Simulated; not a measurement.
Calculated with an electronic-structure code (gas phase, PBE0-D4/def2-TZVP geometries, no zero-point term in ΔE). CCSD(T)/CBS is the MP2 limit (def2-TZVPP, def2-QZVPP) plus CCSD(T) − MP2 in def2-TZVPP, frozen cores. DFT in def2-TZVPP. B3LYP here is the variant with VWN-RPA as its local correlation; programs differ in this. Elements past krypton have def2 core potentials. For Sn outer-core shells are correlated without core-valence functions, which leaves a few kJ/mol of doubt a bond. Each species was taken in one conformer, which may not be the lowest.

`B[CH2][SnH2][Cl]` + `C[SiH2]NCO` → `O[CH2][SnH2][Cl]` + `BCN[SiH2]C`  (redistribution)

`B[CH2][SnH2][Cl]`:

Z-matrix (Å, degrees):
```
Sn
C 1 2.183
B 1 2.815 2 32.4
Cl 1 2.333 2 104.8 3 -104.3
H 1 1.701 2 116.3 3 12.4
H 1 1.702 2 109.5 3 141.7
H 2 1.091 1 103.8 3 -122.2
H 2 1.091 1 101.3 3 121.3
H 3 1.198 1 105.3 2 -117.1
H 3 1.199 1 108.3 2 114.7
```

`C[SiH2]NCO`:

```xyz
14

C    -0.453   -2.096    0.567
Si    0.532   -0.532    0.839
N    -0.205    0.913    0.260
C    -0.238    1.331   -1.106
O     0.311    2.612   -1.305
H    -0.641   -2.262   -0.497
H    -1.418   -2.047    1.078
H     0.091   -2.964    0.952
H     1.837   -0.673    0.133
H     0.756   -0.341    2.298
H    -0.789    1.463    0.870
H     0.296    0.577   -1.703
H    -1.258    1.405   -1.496
H     1.179    2.614   -0.889
```

`O[CH2][SnH2][Cl]`:

Z-matrix (Å, degrees):
```
C
Sn 1 2.153
O 1 1.412 2 107.3
H 1 1.096 2 106.9 3 121.1
H 1 1.097 2 109.0 3 -121.9
Cl 2 2.342 1 105.8 3 -95.9
H 2 1.700 1 113.0 3 19.9
H 2 1.707 1 113.0 3 149.7
H 3 0.961 1 108.9 2 172.5
```

`BCN[SiH2]C`:

```xyz
15

B    -0.824    1.104    2.415
C    -0.049    0.437    1.258
N    -0.522    0.640   -0.090
Si    0.325    0.145   -1.502
C     0.526   -1.710   -1.572
H    -1.731    1.863    2.214
H    -0.482    0.882    3.540
H     0.987    0.815    1.411
H     0.051   -0.635    1.495
H    -1.224    1.356   -0.173
H    -0.472    0.646   -2.654
H     1.695    0.743   -1.575
H    -0.445   -2.211   -1.583
H     1.075   -2.000   -2.472
H     1.090   -2.077   -0.711
```

| level | ΔE (kJ/mol) |
| --- | --- |
| B3LYP-D4 | 84.9 |
| MP2/CBS(def2) | 97.6 |

(1) What does CCSD(T)/CBS give? (Best estimate.)

Largest T1 diagnostic among the species: 0.012.

Answers

(1) Computed: +92.8 kJ/mol. The listed levels differ from it by -7.9, 4.8 kJ/mol.

In def2-TZVPP, CCSD(T) changes the Hartree–Fock value by +11.7 kJ/mol (the triples alone add +3.0 kJ/mol) and MP2 changes it by +16.5 kJ/mol.

CCSD(T)/CBS has its own doubt, a few kJ/mol and more with outer-core shells, so smaller differences from it don't rank the levels.

Wall times of runs on species here (9 to 15 atoms): PBE0-D4/def2-TZVPP single point (4 runs), 2.4 to 3.9 s each; B3LYP-D4/def2-TZVPP single point (4 runs), 3.9 to 7 s each; MP2/def2-QZVPP single point (4 runs), 17 to 36 s each; PBE0-D4/def2-TZVP relaxation (4 runs), 24 s to 2.6 min each; CCSD(T)/def2-TZVPP single point (4 runs), 2.1 to 18 min each. They ran on 4 threads of Arm Neoverse V1 or Intel Xeon Platinum 8559C. The hosts were shared, so the times are rough. The program was a development build.
